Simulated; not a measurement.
Isolated molecules relaxed with PBE0-D4/def2-TZVP; ΔE leaves out vibrations. CBS: MP2 limit from def2 TZ/QZ plus the TZ coupled-cluster correction, frozen cores. This one scheme is used for every species. Functionals use def2-TZVPP. B3LYP here is the variant with VWN-RPA as its local correlation; programs differ in this. HSE06 is defined as in plane-wave codes. Scalar relativity is left out up to krypton.

Reaction (ligand exchange at a Zn–C bond): `C[CH2][ZnH]` + CH₃SH → `C[S][ZnH]` + `CC`

```tsv
level	ΔE (kJ/mol)	difference from CCSD(T)/CBS
LDA (SPW92)	-111.5	8.8
PBE-D4	-115.6	4.7
revPBE-D4	-114.6	5.7
BLYP-D4	-115.3	5.0
r2SCAN-D4	-121.9	-1.6
B97M-V	-122.4	-2.1
PBE0-D4	-120.3	0.0
B3LYP-D4	-119.4	0.9
r2SCANh-D4	-123.0	-2.7
r2SCAN0-D4	-124.7	-4.4
HSE06-D4	-120.6	-0.3
BHLYP-D4	-126.3	-6.0
CAM-B3LYP-D4	-118.0	2.3
ωB97X-V	-118.4	1.9
ωB97M-V	-117.4	2.9
B2PLYP	-119.1	1.2
PBE	-115.6	4.7
revPBE	-116.3	4.0
BLYP	-115.7	4.6
r2SCAN	-121.9	-1.6
PBE0	-120.3	0.0
B3LYP	-119.4	0.9
r2SCANh	-123.0	-2.7
r2SCAN0	-124.7	-4.4
HSE06	-120.5	-0.2
BHLYP	-125.5	-5.2
CAM-B3LYP	-117.9	2.4
LC-ωPBE	-116.7	3.6
RPA@PBE/def2-TZVPP	-106.1	14.2
HF/def2-SVP	-132.7	-12.4
MP2/def2-SVP	-112.2	8.1
CCSD/def2-SVP	-112.7	7.6
CCSD(T)/def2-SVP	-110.9	9.4
HF/def2-TZVPP	-136.0	-15.7
MP2/def2-TZVPP	-115.1	5.2
SCS-MP2/def2-TZVPP	-115.6	4.7
CCSD(T)/def2-TZVPP	-114.3	6.0
HF/def2-QZVPP	-136.7	-16.4
HF/CBS(def2)	-136.8	-16.5
CCSD/CBS(def2)	-121.9	-1.6
CCSD(T)/CBS	-120.3	0
```

Largest T1 diagnostic among the species: 0.014.

From PBE to PBE0 (25 % exact exchange), in def2-TZVPP and without D4, ΔE moves by −4.7 kJ/mol. Leaving LDA and LC-ωPBE aside and taking each functional with its dispersion term where it has one, the values spread over 11.7 kJ/mol, from BHLYP-D4 to revPBE-D4. LDA lies +4.1 kJ/mol from PBE without D4.

Wall times of runs on species here (6 to 9 atoms): CCSD(T)/def2-SVP single point (2 runs), 0.2 to 0.5 s each; CAM-B3LYP-D4/def2-TZVPP single point (4 runs), 0.45 to 2.2 s each; wB97X-V/def2-TZVPP single point (4 runs), 0.9 to 5.5 s each; CCSD(T)/def2-QZVPP single point (2 runs), 14 s to 4.8 min each. They ran on 2 to 4 threads of Arm Neoverse V2 or Intel Xeon 6975P-C (where recorded). Some hosts were shared, so the times are rough. The program was a development build.
